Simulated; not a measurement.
Polarisability of neutral polonium, [Hg] 6p4, at imaginary frequency. All-electron calculation, scalar-relativistic Kohn-Sham, LDA (Slater exchange, Perdew-Wang correlation), spin-polarised, spherical densities, finite nucleus; open shells are filled with parallel spins first (spin-orbit coupling, left out, can overturn this in heavy ions); Fermi nuclear charge, rms radius 5.5628 fm. Program: a radial shooting solver on a logarithmic mesh with Libxc functionals. Response by self-consistent Sternheimer equations with the Hartree and adiabatic LDA kernel, the relativistic mass of each level held fixed and spin-orbit coupling left out.

w (hartree)  alpha1(iw) (bohr^3)
0.00266                    48.34
0.0143                     48.22
0.0360                     47.57
0.0697                     45.61
0.118                      41.49
0.186                      35.02
0.280                      27.14
0.413                      19.36
0.605                      12.83
0.892                      8.023
1.35                       4.772
2.12                       2.651
3.59                       1.277
6.94                      0.4679
17.5                      0.1087

Static values: alpha1 = 48.35 bohr^3 (7.164 angstrom^3; uncoupled 75.91). Recommended static value: 44 bohr^3 (Schwerdtfeger and Nagle, 2023 table).

Cost: the calculation behind this took 2.2 s of wall time on one thread (processor not recorded).
